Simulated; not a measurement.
Reactions of BH7OSi2 (`[SiH3]BO[SiH3]`).

Program: an electronic-structure code. Geometries: PBE0-D4/def2-TZVP. ΔE: electronic, gas phase. CBS: MP2 limit from def2 TZ/QZ plus the TZ coupled-cluster correction, frozen cores. This one scheme is used for every species. Functionals use def2-TZVPP. B3LYP here is the variant with VWN-RPA as its local correlation; programs differ in this. def2 core potentials past Kr. For In outer-core shells are correlated without core-valence functions, which leaves a few kJ/mol of doubt a bond. Scalar relativity is left out up to krypton. Each species was taken in one conformer, which may not be the lowest.

| reaction | ωB97X-V (kcal/mol) | ωB97M-V (kcal/mol) | B3LYP-D4 (kcal/mol) |
| --- | --- | --- | --- |
| `[SiH3]BO[SiH3]` + `CSCS` → `[SiH3]CSCS` + `BO[SiH3]` | -1.5 | -2.8 | -1.4 |
| `[SiH3]BO[SiH3]` + `NBF` → `FBN[SiH3]` + `BO[SiH3]` | -14.8 | -15.7 | -14.6 |
| `[SiH3]BO[SiH3]` + `[F][ZnH]` → `[F][Zn][BH][SiH3]` + silanol | 33.7 | 33.8 | 34.4 |
| `[SiH3]BO[SiH3]` + NH₃ → `NBO[SiH3]` + SiH₄ | -35.8 | -37.0 | -36.3 |
| `[SiH3]BO[SiH3]` + H₂O → `OB[SiH3]` + silanol | -1.3 | -1.3 | -0.6 |
| `[SiH3]BO[SiH3]` + `CBCl` → `CB(Cl)B[SiH3]` + silanol | 32.3 | 32.9 | 32.7 |
| `[SiH3]BO[SiH3]` + `FC1NCO1` → `FC1OCN1[SiH3]` + `OB[SiH3]` | 7.6 | 7.4 | 7.5 |
| `[SiH3]BO[SiH3]` + `[OH][In]([Cl])[Cl]` → `[SiH3][O][In]([Cl])[Cl]` + `BO[SiH3]` | -28.2 | -29.0 | -28.1 |
| `[SiH3]BO[SiH3]` + `FBN[SiH3]` → `FBN([SiH3])[SiH3]` + `BO[SiH3]` | -15.5 | -16.7 | -15.4 |

Give the CCSD(T)/CBS values in the same order. (Best estimate.)

Computed: -2.5, -15.6, 32.5, -35.2, 0.0, 32.1, 7.8, -29.4, -16.6 kcal/mol.

Largest T1 diagnostic: 0.018, for `[F][ZnH]`.

Wall times of runs on species here (3 to 13 atoms): PBE0-D4/def2-TZVPP single point (21 runs), 0.2 to 5.5 s each; B97M-V/def2-TZVPP single point (19 runs), 0.55 to 16 s each; PBE0-D4/def2-TZVP relaxation (21 runs), 0.8 s to 2 min each; PBE0-D4/def2-TZVP vibrational analysis (19 runs), 0.8 s to 3.7 min each. They ran on 2 to 4 threads of various AMD EPYC, Arm Neoverse and Intel Xeon processors (where recorded). Some hosts were shared with other jobs. The program was a development build.
